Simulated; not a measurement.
Species: Rg I. Configuration: [Rn] 5f14 6d10 7s1 (a chosen configuration; the ground configuration is not known). All-electron calculation, Dirac Kohn-Sham, PBEsol, spin-unpolarised, spherical densities, point nucleus. Program: a radial shooting solver on a logarithmic mesh with Libxc functionals. Some entries of the table are withheld. Estimate them.

orbital  occ.  eigenvalue (hartree)  r(max) (bohr)
1s1/2       2             -6912.652       0.005328
2s1/2       2             -1398.368        0.03500
2p1/2       2             -1353.645        0.02306
2p3/2       4             -973.2633        0.03496
3s1/2       2                   (1)         0.1009
3p1/2       2             -353.3529        0.09214
3p3/2       4             -261.5349         0.1152
3d3/2       4             -233.8873        0.08714
3d5/2       6             -218.1180        0.09278
4s1/2       2             -105.6911         0.2237
4p1/2       2             -96.47389         0.2186
4p3/2       4             -70.42030         0.2610
4d3/2       4             -57.02499         0.2470
4d5/2       6             -52.80516         0.2579
4f5/2       6             -35.20861         0.2110
4f7/2       8             -33.97236         0.2156
5s1/2       2             -26.95013         0.4464
5p1/2       2             -22.94064         0.4520
5p3/2       4             -15.53656         0.5321
5d3/2       4              -9.96857         0.5509
5d5/2       6              -8.92278         0.5736
6s1/2       2              -4.64409         0.8904
6p1/2       2              -3.24922            (2)
5f5/2       6              -2.40106         0.6215
5f7/2       8              -2.18719         0.6343
6p3/2       4              -1.76851            (3)
7s1/2       1              -0.31596          2.146
6d3/2       4              -0.30039          1.397
6d5/2       6              -0.20015          1.493

Answer. 
(1) 3s1/2 eigenvalue (hartree): -373.0754
(2) 6p1/2 r(max) (bohr): 0.9400
(3) 6p3/2 r(max) (bohr): 1.140

Run time: the run behind this took 0.26 s (wall time) on one thread (processor not recorded).
